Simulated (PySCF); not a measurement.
C4H10BO2, charge +1, singlet, at a GFN2-xTB geometry (a state made from the parent by changing its charge); CASSCF(6,6)+NEVPT2/STO-3G in PySCF.

PySCF was given this input:
```python
from pyscf import gto, scf, mcscf, mrpt
import numpy

mol = gto.Mole()
mol.atom = '''
    C     3.089313    0.533314    0.395664
    C     2.498169   -0.747711   -0.155905
    O     1.085247   -0.635741   -0.335345
    B    -0.017099   -0.089801   -0.344662
    O    -1.126697    0.418049   -0.500173
    C    -2.519192    0.637301   -0.267856
    C    -3.025548   -0.198424    0.889672
    H     2.915559    1.365379   -0.282166
    H     2.666292    0.771407    1.368443
    H     4.161543    0.401291    0.510401
    H     2.655221   -1.589059    0.525683
    H     2.914175   -0.991725   -1.137999
    H    -2.632660    1.707549   -0.070909
    H    -3.030216    0.382281   -1.201093
    H    -2.895330   -1.259140    0.689921
    H    -2.508547    0.057061    1.811286
    H    -4.085400   -0.001391    1.024447
'''
mol.basis = 'sto-3g'
mol.charge = 1
mol.spin = 0
mol.verbose = 4
mol.build()

mf = scf.RHF(mol)
mf.kernel()
mc = mcscf.CASSCF(mf, 6, 6)
mc.fix_spin_(ss=0.0)
mc.kernel()
occ = numpy.linalg.eigvalsh(mc.fcisolver.make_rdm1(mc.ci, mc.ncas, mc.nelecas))[::-1]
ss = mc.fcisolver.spin_square(mc.ci, mc.ncas, mc.nelecas)[0]
print('natural occupations', occ.round(4), ' <S^2>', round(ss, 4))
e2 = mrpt.NEVPT(mc).kernel()
print('E(NEVPT2) = %.10f' % (mc.e_tot + e2))
```

Write the output that PySCF gives for this input, abridged.


```
PySCF version 2.14.0

[INPUT] verbose = 4
[INPUT] num. atoms = 17
[INPUT] num. electrons = 54
[INPUT] charge = 1
[INPUT] spin (= nelec alpha-beta = 2S) = 0
[INPUT] symmetry False subgroup None
[INPUT] Mole.unit = angstrom
[INPUT] Symbol           X                Y                Z      unit          X                Y                Z       unit  Magmom
[...]
nuclear repulsion = 285.95468761534
number of shells = 31
number of NR pGTOs = 135
number of NR cGTOs = 45
basis = sto-3g
ecp = {}

******** <class 'pyscf.scf.hf.RHF'> ********
method = RHF
initial guess = minao
damping factor = 0
level_shift factor = 0
DIIS = <class 'pyscf.scf.diis.CDIIS'>
diis_start_cycle = 1
diis_space = 8
diis_damp = 0
SCF conv_tol = 1e-09
SCF conv_tol_grad = None
SCF max_cycles = 50
direct_scf = True
direct_scf_tol = 1e-13
Set gradient conv threshold to 3.16228e-05
Initial guess from minao.
init E= -329.137243260943
[...]
cycle= 1 E= -327.345645997949  delta_E= 1.79  |g|= 0.528  |ddm|= 4.96
[...]
cycle= 2 E= -327.436584496326  delta_E= -0.0909  |g|= 0.167  |ddm|= 0.824
[...]
cycle= 3 E= -327.444291465418  delta_E= -0.00771  |g|= 0.0349  |ddm|= 0.205
[...]
cycle= 4 E= -327.44488161522  delta_E= -0.00059  |g|= 0.00749  |ddm|= 0.0686
[...]
cycle= 5 E= -327.444902469012  delta_E= -2.09e-05  |g|= 0.00173  |ddm|= 0.0119
[...]
cycle= 6 E= -327.444904173268  delta_E= -1.7e-06  |g|= 0.000285  |ddm|= 0.00408
[...]
cycle= 7 E= -327.444904246225  delta_E= -7.3e-08  |g|= 8.57e-05  |ddm|= 0.000827
[...]
cycle= 8 E= -327.444904254746  delta_E= -8.52e-09  |g|= 2.91e-05  |ddm|= 0.000284
[...]
cycle= 9 E= -327.444904255758  delta_E= -1.01e-09  |g|= 5e-06  |ddm|= 0.000115
[...]
cycle= 10 E= -327.444904255783  delta_E= -2.46e-11  |g|= 1.09e-06  |ddm|= 1.75e-05
[...]
Extra cycle  E= -327.444904255784  delta_E= -6.82e-13  |g|= 4.74e-07  |ddm|= 2.36e-06
converged SCF energy = -327.444904255784

******** <class 'pyscf.mcscf.mc1step.CASSCF'> ********
CAS (3e+3e, 6o), ncore = 24, nvir = 15
max_cycle_macro = 50
max_cycle_micro = 4
conv_tol = 1e-07
conv_tol_grad = None
orbital rotation max_stepsize = 0.02
orbital rotation threshold for CI restart = 0.01
augmented hessian ah_max_cycle = 30
augmented hessian ah_conv_tol = 1e-12
augmented hessian ah_linear dependence = 1e-14
augmented hessian ah_level shift = 1e-08
augmented hessian ah_start_tol = 2.5
augmented hessian ah_start_cycle = 3
augmented hessian ah_grad_trust_region = 3
kf_trust_region = 3
kf_interval = 4
ci_response_space = 4
[...]
CASCI E = -327.454705686864  S^2 = 0.0000000
CASSCF energy = -327.504088253784
CASCI E = -327.504088253784  E(CI) = -14.6170077329059  S^2 = 0.0000000
[...]
11 H 1s          0.02530  -0.03969   0.07549   0.00446   0.00424
12 H 1s         -0.00971  -0.01940  -0.00405  -0.00289   0.03869
13 H 1s          0.00025   0.01641  -0.01399  -0.02329  -0.04229
14 H 1s         -0.00115   0.00007   0.00177   0.00048   0.00191
15 H 1s         -0.00110   0.00108   0.00143  -0.00115  -0.00507
16 H 1s          0.00304  -0.00207  -0.00695  -0.01497   0.00715
               #6
0 C 1s          -0.00013
0 C 2s           0.00980
0 C 2px          0.01212
0 C 2py         -0.02121
0 C 2pz         -0.00520
1 C 1s           0.00096
1 C 2s          -0.07074
1 C 2px          0.06617
1 C 2py         -0.02583
1 C 2pz         -0.00149
2 O 1s           0.00550
2 O 2s          -0.32429
2 O 2px          0.45190
2 O 2py         -0.09839
2 O 2pz          0.05321
3 B 1s          -0.00950
3 B 2s           0.62867
3 B 2px          0.27896
3 B 2py         -0.39232
3 B 2pz         -0.10942
4 O 1s           0.00095
4 O 2s          -0.03746
4 O 2px         -0.04264
4 O 2py          0.14588
4 O 2pz          0.03937
5 C 1s          -0.00011
5 C 2s           0.00669
5 C 2px          0.02731
5 C 2py         -0.00842
5 C 2pz         -0.00108
6 C 1s           0.00000
6 C 2s           0.00017
6 C 2px         -0.00456
6 C 2py          0.00493
6 C 2pz         -0.00322
7 H 1s           0.00434
8 H 1s           0.00433
9 H 1s          -0.01028
10 H 1s         -0.01568
11 H 1s         -0.01693
12 H 1s         -0.02354
13 H 1s          0.00507
14 H 1s         -0.00429
15 H 1s         -0.00195
16 H 1s          0.00560
<CAS-nat-orb|mo-hf>  26     18      -0.42289329
<CAS-nat-orb|mo-hf>  26     19      -0.42803492
<CAS-nat-orb|mo-hf>  26     26       0.48146973
<CAS-nat-orb|mo-hf>  26     27      -0.41285016
<CAS-nat-orb|mo-hf>  27     26       0.42753118
<CAS-nat-orb|mo-hf>  27     27       0.49556004
<CAS-nat-orb|mo-hf>  28     28      -0.62206064
<CAS-nat-orb|mo-hf>  28     29       0.73634701
<CAS-nat-orb|mo-hf>  29     28       0.64923644
<CAS-nat-orb|mo-hf>  29     29       0.61546084
<CAS-nat-orb|mo-hf>  30     30       0.52963132
<CAS-nat-orb|mo-hf>  30     45       0.53494137
Sr    (-1)',   E = -0.00047909678911
Si    (+1)',   E = -0.00226589893285
Sijrs (0)  ,   E = -0.21024359581642
Sijr  (+1) ,   E = -0.02682550255249
Srsi  (-1) ,   E = -0.00727506387642
Srs   (-2) ,   E = -0.00145641909290
Sij   (+2) ,   E = -0.01411016791395
Sir   (0)' ,   E = -0.01552901119835
Nevpt2 Energy = -0.278184756172495
E(NEVPT2) = -327.7822730100
```
